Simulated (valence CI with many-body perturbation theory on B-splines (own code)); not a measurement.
# Th XL: calculated level list

Calculated by configuration interaction combined with many-body perturbation theory (CI+MBPT): five valence electrons over a frozen Dirac-Fock core [Kr] 4d10, radial functions for each j: 7 s, 7 p, 7 d, 7 f, 4 g, 2 h, with the one-electron correlation potential Σ1 (screened to all orders), the two-electron term Σ2, the three-electron term Σ3, Breit, model QED; selected single and double excitations, second order for the rest, scaled by the run's own slope (own B-spline code, finite nucleus).

No measured spectrum was set against this ion. As an estimate, large intervals hold to a few tenths of a per cent, small ones and those within an open d or f shell to about a per cent. Among the levels kept, up to 950 cm⁻¹ of a level comes from second order outside the variational space, and about a tenth of that is noise between levels of different J, which matters for small intervals. Only levels of the ground parity were solved; by the run's estimate the other parity begins above the list, which can be wrong where configurations are misplaced.

Levels 136 to 180 of 194, with energies above the lowest level, (4f5/2^5) J=5/2. "Leading %" is the weight of the configuration and term that name the level; weights of strongly mixed levels are sums over their largest components and can fall short. In the jj column 3d3/2^4 stands for four electrons in 3d with j = 3/2.

```csv
No.,Configuration,Term,J,E (cm⁻¹),Leading %,g,Leading jj
136,4f5,2H°,9/2,426730,41,1.009,4f5/2^2 4f7/2^3 (36 %)
137,4f5,2I°,11/2,428710,26,1.066,4f5/2^2 4f7/2^3 (52 %)
138,4f5,2I°,13/2,429340,49,1.074,4f5/2 4f7/2^4 (84 %)
139,4f5,2D°,3/2,431500,25,1.148,4f5/2 4f7/2^4 (58 %)
140,4f5,2K°,15/2,432210,48,1.037,4f5/2 4f7/2^4 (74 %)
141,4f5,2F°,7/2,432870,52,1.089,4f5/2 4f7/2^4 (72 %)
142,4f5,4D°,1/2,435090,57,0.352,4f5/2^2 4f7/2^3 (81 %)
143,4f5,2F°,7/2,438840,51,1.128,4f5/2^2 4f7/2^3 (64 %)
144,4f5,2K°,13/2,441430,48,1.015,4f5/2^2 4f7/2^3 (87 %)
145,4f5,4F°,3/2,441640,23,1.213,4f5/2^2 4f7/2^3 (60 %)
146,4f5,2H°,9/2,443530,40,1.036,4f5/2 4f7/2^4 (51 %)
147,4f5,4I°,15/2,445280,43,1.072,4f5/2^2 4f7/2^3 (68 %)
148,4f5,4I°,11/2,446940,38,1.043,4f5/2^2 4f7/2^3 (54 %)
149,4f5,2F°,5/2,449300,49,0.961,4f5/2 4f7/2^4 (75 %)
150,4f5,4D°,5/2,450120,29,1.122,4f5/2^2 4f7/2^3 (59 %)
151,4f5,2G°,9/2,450230,29,1.046,4f5/2 4f7/2^4 (56 %)
152,4f5,2G°,7/2,450700,50,0.980,4f5/2^2 4f7/2^3 (84 %)
153,4f5,2P°,3/2,454030,35,1.070,4f5/2 4f7/2^4 (64 %)
154,4f5,2I°,13/2,456780,56,1.055,4f5/2 4f7/2^4 (49 %)
155,4f5,2I°,11/2,461720,50,1.081,4f5/2^2 4f7/2^3 (87 %)
156,4f5,2H°,9/2,463880,58,0.975,4f5/2^2 4f7/2^3 (75 %)
157,4f5,4F°,5/2,463910,45,1.013,4f5/2^2 4f7/2^3 (56 %)
158,4f5,2D°,3/2,467510,35,1.072,4f5/2^2 4f7/2^3 (45 %)
159,4f5,2G°,7/2,468960,45,1.012,4f5/2 4f7/2^4 (57 %)
160,4f5,2H°,11/2,476860,45,1.042,4f5/2 4f7/2^4 (80 %)
161,4f5,2F°,5/2,487930,32,1.015,4f5/2 4f7/2^4 (49 %)
162,4f5,2K°,15/2,491190,36,1.043,4f7/2^5 (45 %)
163,4f5,4G°,7/2,492890,30,1.058,4f5/2^2 4f7/2^3 (81 %)
164,4f5,4I°,13/2,493740,43,1.055,4f5/2 4f7/2^4 (62 %)
165,4f5,2D°,5/2,498620,36,1.003,4f5/2 4f7/2^4 (45 %)
166,4f5,2H°,11/2,499140,55,1.044,4f5/2 4f7/2^4 (71 %)
167,4f5,2G°,7/2,500270,34,1.106,4f5/2 4f7/2^4 (74 %)
168,4f5,2P°,1/2,504370,72,0.534,4f5/2^2 4f7/2^3 (52 %)
169,4f5,2P°,3/2,506100,41,1.101,4f5/2 4f7/2^4 (50 %)
170,4f5,2G°,9/2,508700,42,1.069,4f5/2 4f7/2^4 (48 %)
171,4f5,2K°,15/2,514160,66,1.080,4f5/2^2 4f7/2^3 (61 %)
172,4f5,2L°,17/2,518910,64,1.042,4f5/2 4f7/2^4 (89 %)
173,4f5,2G°,9/2,520200,49,1.093,4f5/2 4f7/2^4 (63 %)
174,4f5,4G°,7/2,523760,25,1.099,4f5/2 4f7/2^4 (55 %)
175,4f5,2I°,13/2,523880,57,1.053,4f5/2 4f7/2^4 (88 %)
176,4f5,2H°,9/2,525570,36,1.043,4f5/2^2 4f7/2^3 (42 %)
177,4f5,2H°,11/2,527880,41,1.081,4f5/2^2 4f7/2^3 (54 %)
178,4f5,2D°,3/2,530900,36,1.170,4f7/2^5 (52 %)
179,4f5,4G°,9/2,537400,33,1.087,4f5/2 4f7/2^4 (47 %)
180,4f5,2K°,15/2,537790,59,1.067,4f5/2 4f7/2^4 (82 %)
```

Where two levels of one J and parity lie close, their mixing, g and order are uncertain.

The run behind this took 5.1 min (wall time) on one thread of Intel Xeon at 2.3 GHz. The host was shared, so the time is rough.
